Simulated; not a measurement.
Species: Tc33+. Configuration: [Ne]. Calculated with a radial shooting solver on a logarithmic mesh with Libxc functionals: Dirac Kohn-Sham, PBEsol, spin-unpolarised, spherical densities, finite nucleus; Fermi nuclear charge, rms radius 4.4112 fm.

Unscreened Slater integrals over Kohn-Sham orbitals (hartree). Large and small components are both included. Empty in this configuration: 3s1/2.

| integral | value |
|---|---|
| F0(2p3/2,2p3/2) | 7.0786 |
| F2(2p3/2,2p3/2) | 3.3766 |
| F0(2p3/2,2p1/2) | 7.2025 |
| G2(2p3/2,2p1/2) | 3.3594 |
| F0(2p3/2,2s1/2) | 6.5282 |
| G1(2p3/2,2s1/2) | 3.6951 |
| F0(2p3/2,1s1/2) | 9.6116 |
| G1(2p3/2,1s1/2) | 1.7315 |
| F0(2p3/2,3s1/2) | 3.3336 |
| G1(2p3/2,3s1/2) | 0.34970 |
| F0(2p1/2,2p1/2) | 7.3352 |
| F0(2p1/2,2s1/2) | 6.6208 |
| G1(2p1/2,2s1/2) | 3.6549 |
| F0(2p1/2,1s1/2) | 10.022 |
| G1(2p1/2,1s1/2) | 1.8103 |
| F0(2p1/2,3s1/2) | 3.3527 |
| G1(2p1/2,3s1/2) | 0.35302 |
| F0(2s1/2,2s1/2) | 6.1780 |
| F0(2s1/2,1s1/2) | 8.7292 |
| G0(2s1/2,1s1/2) | 0.89560 |
| F0(2s1/2,3s1/2) | 3.2643 |
| G0(2s1/2,3s1/2) | 0.28670 |
| F0(1s1/2,1s1/2) | 27.500 |
| F0(1s1/2,3s1/2) | 3.8441 |
| G0(1s1/2,3s1/2) | 0.20967 |
| F0(3s1/2,3s1/2) | 2.5490 |

Cost: the calculation behind this needed 0.06 s (wall time) on one thread (processor not recorded).
